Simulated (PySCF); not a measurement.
Löwdin shares of the frontier orbitals

Compound: BCl2(CF3), CBCl2F3.
Geometry (PBE0-D3(BJ)/def2-SVP, Å), atoms numbered from 1 in this order:
```
atom  x, y, z in Å
B1     0.5068    0.7228    0.0711
Cl2    2.2120    0.5846    0.3187
Cl3   -0.2694    2.2546   -0.1335
C4    -0.3881   -0.6168   -0.0375
F5     0.1715   -1.6634    0.5695
F6    -0.5325   -0.9274   -1.3369
F7    -1.6085   -0.4564    0.4800
```

Computed, not measured: TDDFT wB97X-D/def2-SVPD, vertical, gas phase, core orbitals frozen in the response in PySCF.

Kohn–Sham orbitals with the atoms that hold most of them (Löwdin shares over 4%, at most four atoms; ? is withheld):

```
orbital  ε (eV)                            atoms
 LUMO+2    2.46          Cl3 43%, Cl2 41%, B1 5%
 LUMO+1    1.38         B1 56%, Cl2 18%, Cl3 17%
   LUMO       ?  B1 47%, Cl2 19%, Cl3 18%, C4 8%
   HOMO  -11.77                                ?
 HOMO-1  -11.80                                ?
 HOMO-2  -12.19         Cl3 46%, Cl2 44%, B1 10%
 HOMO-3  -13.47         Cl2 38%, Cl3 36%, B1 16%
```

(1) Give the leading atoms of the HOMO-1.

(2) Which atoms hold the HOMO, and with what shares?

(3) What is the LUMO energy, and the HOMO–LUMO gap?

Results:

(1) Cl2 (bonded to B) 35%; Cl3 (bonded to B) 20%; B1 (bonded to C and 2 Cl) 15%; C4 (bonded to B and 3 F) 12%. By element: chlorine 55%, boron 15%, carbon 12%.

(2) Cl3 (bonded to B) 53%; Cl2 (bonded to B) 39%; B1 (bonded to C and 2 Cl) 4%. By element: chlorine 92%, boron 4%.

(3) ε(LUMO) = -0.70 eV; the gap is 11.07 eV (0.4070 hartree).

Task: How does S1 compare with the orbital gap of 11.07 eV?

Result: S1 is at 5.83 eV (f = 0.0000), 5.24 eV below the gap, made of HOMO→LUMO (99%). Without the coupling terms of the response equations the lowest excitation would equal the gap.

Task: One configuration dominates each of S1, S2, S3 and S8. Which, and how do the shares of the two leading atoms of either orbital change from the occupied to the empty one?

Result: 
- S1 (5.83 eV, f 0.0000), HOMO→LUMO (99%): Cl3 53% → 18%, Cl2 39% → 19%, B1 4% → 47%
- S2 (5.85 eV, f 0.0009), HOMO-1→LUMO (99%): Cl2 35% → 19%, Cl3 20% → 18%, B1 15% → 47%
- S3 (6.94 eV, f 0.159), HOMO-2→LUMO (96%): Cl3 46% → 18%, Cl2 44% → 19%, B1 10% → 47%
- S8 (9.02 eV, f 0.045), HOMO→LUMO+1 (80%): Cl3 53% → 17%, Cl2 39% → 18%, B1 4% → 56%

Löwdin shares depend on the basis, the more so with diffuse functions.

Time and hardware: the TDDFT wB97X-D/def2-SVPD run behind this (7 atoms in its input) took 54 s of wall time on one thread of Intel Xeon at 2.5 GHz, with a peak memory of 0.73 GiB. The host was shared with other jobs, which can slow a run.
